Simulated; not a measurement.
Values are calculated unless marked as measured or tabulated.
Th2+, 88 electrons, occupied as [Hg] 5f1 6p4 6d1 7p2 (not the ground configuration). Code: a radial shooting solver on a logarithmic mesh with Libxc functionals. Model: Dirac Kohn-Sham, exchange-only LDA, spin-unpolarised, spherical densities, point nucleus; open shells fill j = l - 1/2 first.

Unscreened Slater integrals over Kohn-Sham orbitals (hartree). Large and small components are both included. Empty in this configuration: 5f7/2.

F0(7p1/2,7p1/2): 0.22748
F0(7p1/2,6d3/2): 0.26281
G1(7p1/2,6d3/2): 0.072004
F0(7p1/2,5f5/2): 0.28543
G2(7p1/2,5f5/2): 0.020706
F0(7p1/2,6p3/2): 0.27725
G2(7p1/2,6p3/2): 0.022655
F0(7p1/2,5f7/2): 0.28477
G4(7p1/2,5f7/2): 0.019469
F0(6d3/2,6d3/2): 0.35008
F2(6d3/2,6d3/2): 0.18883
F0(6d3/2,5f5/2): 0.41536
F2(6d3/2,5f5/2): 0.16093
G1(6d3/2,5f5/2): 0.11056
G3(6d3/2,5f5/2): 0.081580
F0(6d3/2,6p3/2): 0.39534
F2(6d3/2,6p3/2): 0.19825
G1(6d3/2,6p3/2): 0.22711
G3(6d3/2,6p3/2): 0.14325
F0(6d3/2,5f7/2): 0.41359
F2(6d3/2,5f7/2): 0.16292
G3(6d3/2,5f7/2): 0.084626
G5(6d3/2,5f7/2): 0.063307
F0(5f5/2,5f5/2): 0.60523
F2(5f5/2,5f5/2): 0.29983
F4(5f5/2,5f5/2): 0.19416
F0(5f5/2,6p3/2): 0.51793
F2(5f5/2,6p3/2): 0.24254
G2(5f5/2,6p3/2): 0.17469
G4(5f5/2,6p3/2): 0.12757
F0(5f5/2,5f7/2): 0.59892
F2(5f5/2,5f7/2): 0.29653
F4(5f5/2,5f7/2): 0.19194
G2(5f5/2,5f7/2): 0.29629
G4(5f5/2,5f7/2): 0.19182
G6(5f5/2,5f7/2): 0.14007
F0(6p3/2,6p3/2): 0.47361
F2(6p3/2,6p3/2): 0.26008
F0(6p3/2,5f7/2): 0.51441
F2(6p3/2,5f7/2): 0.24322
G2(6p3/2,5f7/2): 0.17855
G4(6p3/2,5f7/2): 0.12986
F0(5f7/2,5f7/2): 0.59280
F2(5f7/2,5f7/2): 0.29348
F4(5f7/2,5f7/2): 0.18993
F6(5f7/2,5f7/2): 0.13867

Run time: the run behind this took 0.24 s (wall time) on one thread (processor not recorded).
